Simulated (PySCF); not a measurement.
Ge(H)2(Cl)(Et) (C2H7ClGe), SMILES C[CH2][GeH2][Cl].

The structure is a stationary point at PBE0-D3(BJ)/def2-SVP. Other conformers were not sampled.

Two levels are set side by side: TDA-PBE/def2-SVPD (PySCF) and TDA-B3LYP/def2-SVPD (PySCF). Vertical, same geometry. The lowest singlet is HOMO→LUMO 99 % with PBE and HOMO→LUMO 97 % with the other functional; states are paired by order. Differences are taken from unrounded values.

| quantity | TDA-PBE |
|---|---|
| lowest singlet excitation (eV) | 6.14 |
| lowest triplet excitation (TDA) (eV) | 5.79 |

These are the TDA-PBE values. What does TDA-B3LYP give? (Estimate from the structure and the level; the computed values follow.)


| quantity | TDA-B3LYP | TDA-PBE minus TDA-B3LYP |
|---|---|---|
| lowest singlet excitation (eV) | 6.56 | -0.42 |
| lowest triplet excitation (TDA) (eV) | 6.17 | -0.39 |

Functionals without exact exchange tend to place singlet excitations lower, as here. Differences between two approximate levels are no errors against the true value.

Rough cost on one machine, each run with all the roots and properties that it gave: TDA-B3LYP against TDA-PBE about 3 times.
